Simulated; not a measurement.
Reaction (ligand exchange at the Si–N bond): `C=CCN[SiH3]` + `[OH][InH][Br]` → `[SiH3][O][InH][Br]` + `C=CCN`

Computed with an electronic-structure code on PBE0-D4/def2-TZVP structures; ΔE is electronic, products minus reactants. CCSD(T)/CBS adds triple-zeta CCSD(T) − MP2 to the extrapolated MP2 energy (def2 sets, frozen cores). Functionals use def2-TZVPP. B3LYP here is the variant with VWN-RPA as its local correlation; programs differ in this. def2 core potentials past Kr. For Br, In outer-core shells are correlated without core-valence functions, which leaves a few kJ/mol of doubt a bond. Scalar relativity is left out up to krypton. Each species was taken in one conformer, which may not be the lowest.

CCSD(T)/CBS gives -57.4 kJ/mol.

Task: Another level gave -55.2 kJ/mol. Which?
A. PBE-D4/def2-TZVPP
B. PBE0-D4/def2-TZVPP
C. B3LYP/def2-TZVPP
D. HF/def2-TZVPP

Result: C. B3LYP -55.2, PBE-D4 -44.6, PBE0-D4 -50.1, HF/def2-TZVPP -71.3 kJ/mol.

Task: What do rigid-rotor, harmonic-oscillator terms from PBE0-D4/def2-TZVP frequencies (298.15 K, 1 bar) make of the CCSD(T)/CBS value? (Best estimate.)

Result: The calculation gave: ΔZPE = +2.8 kJ/mol, ΔH = -53.9 kJ/mol, ΔS = 10 J/(mol·K), ΔG = -57.0 kJ/mol. Modes under 50 cm⁻¹ make the entropy rough.

Largest T1 diagnostic among the species: 0.014.

From BLYP to BHLYP (50 % exact exchange), in def2-TZVPP and without D4, ΔE moves by −9.9 kJ/mol. Leaving LDA and LC-ωPBE aside and taking each functional with its dispersion term where it has one, the values, not all of them listed here, spread over 20.4 kJ/mol, from BHLYP-D4 to revPBE-D4. LDA lies +4.7 kJ/mol from PBE without D4.

CCSD(T)/CBS has its own doubt, a few kJ/mol and more with outer-core shells, so smaller differences from it don't rank the levels.

Wall-clock times of runs on species here (5 to 14 atoms): revPBE-D4/def2-TZVPP single point (4 runs), 1.5 to 2.9 s each; PBE-D4/def2-TZVPP single point (4 runs), 2 to 3.4 s each; PBE0-D4/def2-TZVPP single point (4 runs), 1.9 to 4.2 s each; BHLYP-D4/def2-TZVPP single point (4 runs), 2.3 to 4.3 s each; PBE0-D4/def2-TZVP vibrational analysis (4 runs), 70 s to 4.2 min each; CCSD(T)/def2-TZVPP single point (4 runs), 51 s to 5.4 min each. They ran on 2 to 4 threads (processor not recorded). The program was a development build.
